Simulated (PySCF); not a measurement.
Aza analogues, biphenyl 2N. Gas-phase values, no solvent. One relaxed conformer stands for each flexible species; it need not be the lowest. Strings in code marks are SMILES.

Computed with TPSSh-D3(BJ)/def2-TZVP // B3LYP-D3(BJ)/def2-SVP in PySCF 2.14.0. All candidates: neutral, multiplicity 1. Delta-SCF ions had no search for a lower state. 

The HOMO is -6.32 eV, the HOMO–LUMO gap is 4.38 eV and the vertical ionisation energy (Delta-SCF) comes out as 8.30 eV.

Q: Which member has these values?
A) `c1ccc(-c2ccccc2)cc1` (C–C–C–C torsion 37°)
B) `c1ccc(-c2ncccn2)cc1` (C–C–C–N torsion 180°)
C) `c1cncc(-c2cccnc2)c1` (C–C–C–C torsion 37°)
D) `c1ccc(-c2ccncc2)nc1` (N–C–C–C torsion 1°)

A: B, `c1ccc(-c2ncccn2)cc1` (C–C–C–N torsion 180°). The others give `c1ccc(-c2ccccc2)cc1` (C–C–C–C torsion 37°): -6.00 eV, 4.66 eV, 7.91 eV; `c1ccc(-c2ccncc2)nc1` (N–C–C–C torsion 1°): -6.54 eV, 4.37 eV, 8.58 eV; `c1cncc(-c2cccnc2)c1` (C–C–C–C torsion 37°): -6.51 eV, 4.65 eV, 8.48 eV
